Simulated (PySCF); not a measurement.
ClF2H3SSi2, SMILES F[SiH](F)S[SiH2]Cl. Heavy atoms are numbered as in [SiH:1]([F:2])([F:3])[S:4][SiH2:5][Cl:6]. Hydrogens are named by the atom that carries them.

Coordinates come from a PBE-D3(BJ)/def2-SVP optimisation. The structure was generated by enumeration, and PubChem lists no compound with its InChIKey, so it may never have been made. The values are those of a single conformer.

The numbers are results of CAM-B3LYP/def2-TZVP (PySCF), not measurements.

ESP charges are fitted to the potential on shells at 1.4 to 2.0 van der Waals radii. Atomic charges (e), one atom of each kind:

| atom | ESP fit | meta-Löwdin | IAO |
|---|---|---|---|
| Si1 (SiH) | 0.57 | 1.26 | 1.40 |
| F2 | -0.23 | -0.49 | -0.53 |
| S4 | -0.18 | -0.39 | -0.44 |
| Si5 (SiH2) | 0.10 | 0.67 | 0.78 |
| Cl6 | -0.09 | -0.29 | -0.31 |
| H on Si1 | -0.02 | -0.10 | -0.14 |
| H on Si5 | 0.03 | -0.08 | -0.11 |

Computed Mayer and Wiberg (Löwdin basis) orders of the bonds:
```
bond     Mayer  Wiberg
-------  -----  ------
Si1–F2    1.12    1.72
Si1–F3    1.07    1.68
Si1–S4    1.16    1.55
S4–Si5    1.08    1.49
Si5–Cl6   1.18    1.83
```
